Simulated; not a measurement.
Species: Eu III. Configuration: [Kr] 4d10 4f7 5s1 5p6 6s1 (not the ground configuration).

Method: Dirac Kohn-Sham, PBE, spin-unpolarised, spherical densities, point nucleus; open shells fill j = l - 1/2 first; computed with a radial shooting solver on a logarithmic mesh with Libxc functionals.

Energy parts (eV):
part                      energy
total                 -295241.05
kinetic                321067.05
electron-nucleus      -723406.96
Hartree                113700.30
exchange-correlation    -6601.44

Orbitals (lengths in bohr, moments of r in powers of bohr; <r^-3> diverges for s and p1/2; r(max) is where P^2 peaks):
orbital  occ.  eigenvalue (eV)   <1/r>  <r^-3>      <r>   r(max)  small-component weight
1s1/2       2        -48341.98   70.25       -  0.02232  0.01420                5.50e-02
2s1/2       2        -7950.584   16.73       -  0.09458  0.08071                1.21e-02
2p1/2       2        -7543.214   16.70       -  0.07907  0.06107                1.22e-02
2p3/2       4        -6895.118   14.82    9386  0.08580  0.06680                1.13e-02
3s1/2       2        -1764.270   6.088       -   0.2491   0.2290                3.82e-03
3p1/2       2        -1588.465   6.003       -   0.2388   0.2162                3.76e-03
3p3/2       4        -1456.341   5.528    1975   0.2517   0.2283                3.52e-03
3d3/2       4        -1152.399   5.404   330.7   0.2235   0.1818                3.40e-03
3d5/2       6        -1123.649   5.286   295.1   0.2276   0.1852                3.33e-03
4s1/2       2        -365.8125   2.537       -   0.5663   0.5279                1.20e-03
4p1/2       2        -297.9404   2.430       -   0.5795   0.5330                1.13e-03
4p3/2       4        -268.8485   2.270   435.8   0.6088   0.5590                1.04e-03
4d3/2       4        -157.1965   2.049   61.50   0.6487   0.5689                8.80e-04
4d5/2       6        -151.9815   2.009   54.15   0.6591   0.5774                8.57e-04
4f5/2       6         -22.2974   1.448   7.168   0.9148   0.5905                4.84e-04
4f7/2       1         -21.6616   1.431   6.910   0.9278   0.5956                4.74e-04
5s1/2       1         -63.5846  0.9763       -    1.363    1.229                2.57e-04
5p1/2       2         -44.9725  0.8653       -    1.521    1.338                2.07e-04
5p3/2       4         -40.9147  0.8110   60.21    1.607    1.412                1.86e-04
5d3/2       0         -17.0844  0.5573   4.403    2.305    1.867                9.03e-05
5d5/2       0         -16.7188  0.5464   3.840    2.347    1.901                8.71e-05
6s1/2       1         -15.9530  0.3772       -    3.377    3.067                4.79e-05
6p1/2       0         -11.9522  0.3194       -    3.969    3.596                3.55e-05
6p3/2       0         -11.3749  0.3055   8.748    4.140    3.768                3.32e-05

The highest occupied level is 6s1/2 at -15.953 eV. The configuration is held as typed, so some empty levels lie below it. Summed over all electrons, <r^2> = 48.87 bohr^2, which gives a Langevin (diamagnetic) susceptibility term of -38.7 x 10^-6 cm^3/mol.

The run behind this took 0.27 s of wall time on one thread (processor not recorded).
